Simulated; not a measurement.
Reactions of FH₅OSSi₂, SMILES `O[Si](F)([SiH3])S`.

Program: an electronic-structure code. Geometries: PBE0-D4/def2-TZVP. ΔE: electronic, gas phase. CCSD(T)/CBS adds triple-zeta CCSD(T) − MP2 to the extrapolated MP2 energy (def2 sets, frozen cores). This one scheme is used for every species. Functionals use def2-TZVPP. One conformer a species, not always the lowest.

| reaction | ωB97X-V (kJ/mol) | CCSD(T)/CBS(def2) (kJ/mol) |
| --- | --- | --- |
| `O[Si](F)([SiH3])S` → `O[SiH2]S[SiH2]F` | -47 | -52 |
| `O[Si](F)([SiH3])S` + CH₄ → `C[Si](F)([SiH3])S` + H₂O | 108 | 104 |
| `O[Si](F)([SiH3])S` + H₂O → `O[Si](O)(F)[SiH3]` + H₂S | -51 | -48 |
| `O[Si](F)([SiH3])S` + CH₄ → `C[Si](O)([SiH3])S` + H–F | 151 | 145 |
| `O[Si](F)([SiH3])S` + `BO` → `BO[SiH3]` + `O[SiH](F)S` | -83 | -87 |
| `O[Si](F)([SiH3])S` + HCl → `O[Si]([SiH3])(S)Cl` + H–F | 46 | 40 |
| `O[Si](F)([SiH3])S` → `O[Si]F` + `[SiH3]S` | 151 | 143 |
| `O[Si](F)([SiH3])S` + `[OH][AlH2]` → `[AlH2][O][SiH3]` + `O[SiH](F)S` | -110 | -113 |
| `O[Si](F)([SiH3])S` + `C=C(C)CS` → `C[Si](O)([SiH3])S` + `C=C(F)CS` | 171 | 183 |
| `O[Si](F)([SiH3])S` + H₂ → `O[SiH](F)[SiH3]` + H₂S | 50 | 53 |

Largest T1 diagnostic: 0.015, for `O[Si]F`.

Wall times of runs on species here (2 to 13 atoms): PBE0-D4/def2-TZVPP single point (22 runs), 0.05 to 4.8 s each; PBE0-D4/def2-TZVP vibrational analysis (18 runs), 0.15 s to 5 min each. They ran on 2 to 4 threads of various Arm Neoverse and Intel Xeon processors (where recorded). Some hosts were shared, so the times are rough. The program was a development build.
